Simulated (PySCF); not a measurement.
A PySCF script (with the pyscf-properties extension) for the NMR shieldings of SMILES C(C)CC#CB(Cl)Br, C₅H₇BBrCl, on a GFN2-xTB geometry:

```python
import basis_set_exchange as bse
import numpy as np
from pyscf import gto, dft
from pyscf.prop import nmr

atoms = """
C    -1.759669    0.776130    0.231805
C    -1.495634   -0.723243    0.194012
C    -0.380571   -1.082252   -0.798549
C     0.872317   -0.482540   -0.416564
C     1.905944    0.039833   -0.065774
B     3.147906    0.742471    0.380277
Cl    4.700923    0.002070    0.255896
Br    3.001081    2.488215    1.101698
H    -2.069880    1.137507   -0.746343
H    -2.546696    1.003910    0.945997
H    -0.861666    1.313934    0.526847
H    -2.404093   -1.252232   -0.100674
H    -1.212436   -1.070602    1.189618
H    -0.257903   -2.167658   -0.852274
H    -0.644037   -0.717553   -1.796095
"""
names = dict.fromkeys(["C", "B", "Cl", "Br", "H"], "pcSseg-1")
basis = {el: gto.basis.parse(bse.get_basis(n, elements=[el], fmt="nwchem")) for el, n in names.items()}
mol = gto.M(atom=atoms, basis=basis, charge=0, verbose=0)
mf = dft.RKS(mol, xc="PBE0")
mf.grids.level = 2
mf.grids.alignment = dft.numint.BLKSIZE   # the property module wants whole blocks of grid points
mf.conv_tol = 1e-9
mf.kernel()

calc = nmr.RKS(mf)   # GIAO
C = mf.mo_coeff
Co = C[:, mf.mo_occ > 0]
resp = mf.gen_response(singlet=True, hermi=2)
def vind(x):   # induced exchange potential for any number of trial vectors
    d = np.einsum("pi,xij,qj->xpq", C, 2 * x.reshape(-1, C.shape[1], Co.shape[1]), Co, optimize=True)
    return np.einsum("xpq,pi,qj->xij", resp(d - d.transpose(0, 2, 1)), C, Co, optimize=True).ravel()
mo1, _ = nmr.rhf.solve_mo1(calc, with_cphf=vind)
sigma = calc.kernel(mo1)
for i, s in enumerate(sigma):   # ppm
    w = np.linalg.eigvalsh((s + s.T) / 2)
    print("%2d %-2s iso %8.1f  s11 %8.1f  s22 %8.1f  s33 %8.1f" % (i, mol.atom_pure_symbol(i), w.mean(), *w))
```

Question: Give the expected output.

Answer: 
```
 0 C  iso    172.0  s11    159.8  s22    170.1  s33    186.2
 1 C  iso    161.4  s11    154.3  s22    159.5  s33    170.4
 2 C  iso    162.1  s11    151.8  s22    162.3  s33    172.3
 3 C  iso     51.7  s11    -28.6  s22     -0.7  s33    184.3
 4 C  iso     91.3  s11     -1.4  s22      6.9  s33    268.4
 5 B  iso     53.1  s11     26.7  s22     37.4  s33     95.3
 6 Cl iso    647.1  s11    328.2  s22    711.8  s33    901.4
 7 Br iso   2045.1  s11   1346.0  s22   2385.6  s33   2403.7
 8 H  iso     31.0  s11     27.5  s22     28.2  s33     37.1
 9 H  iso     30.5  s11     26.1  s22     27.5  s33     37.8
10 H  iso     29.9  s11     24.3  s22     29.5  s33     35.9
11 H  iso     30.1  s11     24.9  s22     28.4  s33     37.1
12 H  iso     30.2  s11     26.4  s22     28.5  s33     35.5
13 H  iso     28.9  s11     23.2  s22     27.8  s33     35.7
14 H  iso     29.3  s11     25.1  s22     27.9  s33     35.0
```

These numbers come from an equivalent density-fitted implementation of the same equations, which agrees with the script to about 0.01 ppm for H and up to a few tenths of a ppm for heavy atoms, so last digits may differ.

Relativistic effects, spin–orbit coupling among them, are left out; they matter for Br and for the light atoms bonded to it.

Size and cost of the density-fitted run: 202 basis functions, 30 s wall time on 1 thread of an Arm Neoverse V2, shared host; peak memory 1 GiB.
